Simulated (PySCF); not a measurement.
[PySCF 2.14.0 with density-fitted response routines: coordinates at the GFN2-xTB level; NMR shieldings at PBE0/pcSseg-1/GIAO; relativity neglected; one averaged value for each set of equivalent atoms; a single conformation; no solvent]

Scale: TMS for 1H (σref 31.72), 13C (σref 186.93) (reference shieldings calculated alike). Acid and N–H amide carbonyl carbons lie up to 10 ppm further downfield in solution (hydrogen bonding). Shifts are as computed. Against solution values, carbons near 30 ppm lie about +3 ppm off and those near 130 ppm about +5 ppm. Of 1211 compounds with measured shifts, 218 miss one by over three times the rms of a fit or turn the order of signals round; such compounds aren't used in these exercises. OH and NH positions are gas-phase values without hydrogen bonding to other molecules.

Question: Order these molecules by the shift of their most shielded carbon-bound hydrogen, lowest δ first.
A. COCOC(C)=O
B. C=C(OC(F)F)C(=O)O
C. C=C[C@H]1CCC(F)=CO1
D. c1ccn(-c2ncno2)c1

Answer: C (1.64 ppm, hydrogen on an sp3 CH2 in a ring), A (2.07 ppm, hydrogen on a methyl carbon α to a carbonyl), B (5.97 ppm, hydrogen on a β carbon of a C=C–C=O unit), D (6.69 ppm, hydrogen on an aromatic CH).

Question: Order these molecules by the shift of their most deshielded carbon-bound hydrogen, lowest δ first.
A. c1ccn(-c2ncno2)c1
B. C=C[C@H]1CCC(F)=CO1
C. C#C/C(CO)=C(\C)CF
D. C=C(OC(F)F)C(=O)O

Answer: C (5.31 ppm, hydrogen on an allylic sp3 CH2 bonded to F), B (6.87 ppm, hydrogen on an alkene carbon bearing oxygen), D (7.83 ppm, hydrogen on an sp3 CH bonded to 2 F and O), A (8.30 ppm, hydrogen on an aromatic CH between two ring heteroatoms).

Question: How many 13C and 1H signals does each give (equivalence by symmetry and fast rotation, but not about amide C–N or C=N bonds)? `COCOC(C)=O`, `C#C/C(CO)=C(\C)CF`, `c1ccn(-c2ncno2)c1`, `C=C(OC(F)F)C(=O)O`, `C=C[C@H]1CCC(F)=CO1`

Answer: COCOC(C)=O: 4 C, 3 H; C#C/C(CO)=C(\C)CF: 7 C, 5 H; c1ccn(-c2ncno2)c1: 4 C, 3 H; C=C(OC(F)F)C(=O)O: 4 C, 4 H; C=C[C@H]1CCC(F)=CO1: 7 C, 9 H.

Timing: 5 timed runs behind this (PBE0/pcSseg-1 NMR shielding; inputs of 13 to 18 atoms) took 25 to 80 s of wall time each (median 29 s), on one thread of Arm Neoverse N1 or Arm Neoverse V1 (where recorded). Some hosts were shared, so the times are rough.
